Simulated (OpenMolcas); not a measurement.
A calculation on Rn4+.

```yaml
Program: OpenMolcas
Method: CASSCF
Basis: ANO-RCC-VTZP [8s7p5d3f2g]
Scalar_Hamiltonian: DKH2, point nucleus
Active_space: 2 electrons in 3 orbitals (6p)
State_averaging: 2S+1 = 3 even, 3 roots; 2S+1 = 1 even, 6 roots
Spin-orbit_coupling: RASSI with atomic mean-field integrals over the reference wave functions, term energies averaged over their components
```

Q: Which level of the active space comes out lowest?

A: 6s2 6p2 3P0, with 82 % of that term.

Q: How high does 6s2 6p2 3P1 lie?

A: 27747 cm-1 above the lowest level.

Q: How high does 6s2 6p2 1S0 lie?

A: 86481 cm-1 above the lowest level.

Q: The level at 34982 cm-1 has J = 2. What is it made of, and what is its g factor?

A: 51 % 6s2 6p2 3P2, 49 % 6s2 6p2 1D; g = 1.255, against 1.501 from Landé's formula for the pure leading term.

Spin-orbit splittings of 6p shells tend to come out small when the coupling is added on scalar orbitals. With the s shell closed, the reference lacks s² → p² mixing. Only configurations of the active space appear.

Cost: the OpenMolcas run behind this took 4.2 s of wall time on one thread (processor not recorded).
